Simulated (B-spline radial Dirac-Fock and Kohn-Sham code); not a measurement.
## Form factor and incoherent scattering function of Bk⁵⁺

System: berkelium as Bk⁵⁺, configuration [Rn] 5f6.

Method: relativistic Hartree-Fock (Dirac-Fock) wave functions, averaged over the configuration. Computed with a radial atomic solver. f₀ is the Fourier transform of the spherical electron density, S the Waller-Hartree incoherent function, and s = sin θ/λ. The electron scattering factor follows from the Mott-Bethe formula f_e = 0.023934 Å⁻¹·(Z − f₀)/s².

```csv
s (Å⁻¹),f₀,S,f_e (Å)
0,92.000,0.000,–
0.05,91.227,0.782,55.269
0.1,89.021,2.856,19.096
0.15,85.688,5.613,12.033
0.2,81.635,8.520,9.194
0.25,77.266,11.335,7.557
0.3,72.911,14.022,6.406
0.35,68.781,16.593,5.513
0.4,64.982,19.031,4.790
0.45,61.537,21.309,4.191
0.5,58.423,23.427,3.693
0.6,53.011,27.301,2.925
0.7,48.422,30.885,2.373
0.8,44.446,34.248,1.965
0.9,40.969,37.385,1.656
1,37.910,40.300,1.414
1.1,35.196,42.991,1.222
1.2,32.758,45.441,1.068
1.4,28.500,49.615,0.836
1.6,24.872,53.011,0.674
1.8,21.812,55.938,0.555
2,19.317,58.591,0.465
2.5,15.247,64.448,0.313
3,13.021,69.287,0.223
3.5,11.331,73.034,0.167
4,9.737,75.853,0.131
5,7.101,79.797,0.086
6,5.574,82.519,0.061
```

f₀ starts at the number of electrons, 92, and has fallen to half at s ≈ 0.76 Å⁻¹. The sum of ⟨r²⟩ over the electrons is 42.49 bohr². For an ion f_e diverges as s goes to zero, because of the net charge.
